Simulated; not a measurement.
Results of a calculation; reference values are marked as such.
Orbital eigenvalues (eV) of the hassium ion Hs3+, [Rn] 5f14 6d4 7s1, at several levels of relativity; Dirac values are averaged over j with weights 2j + 1. Spin-unpolarised spherical Kohn-Sham, PBE, point nucleus unless stated (finite: rms radius 5.9666 fm), a radial shooting solver on a logarithmic mesh with Libxc functionals. A level marked "c x" has the speed of light scaled by that factor and shares open shells by 2j + 1; other Dirac levels either fill j = l - 1/2 first or share by 2j + 1.

shell  non-rel.  scalar-rel.  Dirac, 2j+1 shares  Dirac, 2j+1 shares, finite nucleus  change of magnitude, last against first (%)
4s      -1868.9      -2622.4             -2605.1                             -2590.5                                       +38.61
4p      -1699.2      -1911.9             -1973.3                             -1973.0                                       +16.11
4d      -1380.3      -1376.2             -1368.5                             -1369.1                                        -0.81
4f      -931.66      -863.54             -857.13                             -857.59                                        -7.95
5s      -460.62      -674.29             -669.39                             -665.16                                       +44.41
5p      -387.91      -441.33             -458.87                             -458.83                                       +18.28
5d      -256.57      -250.17             -248.56                             -248.74                                        -3.05
6s      -94.663      -137.47             -136.43                             -135.50                                       +43.13
5f      -91.975      -74.850             -73.995                             -74.102                                       -19.43
6p      -71.873      -78.481             -82.227                             -82.237                                       +14.42
6d      -36.837      -34.006             -33.957                             -33.990                                        -7.73
7s      -26.718      -33.560             -33.496                             -33.348                                       +24.81

Timing: 4 timed runs behind this took 0.15 to 0.26 s of wall time each, on one thread (processor not recorded).
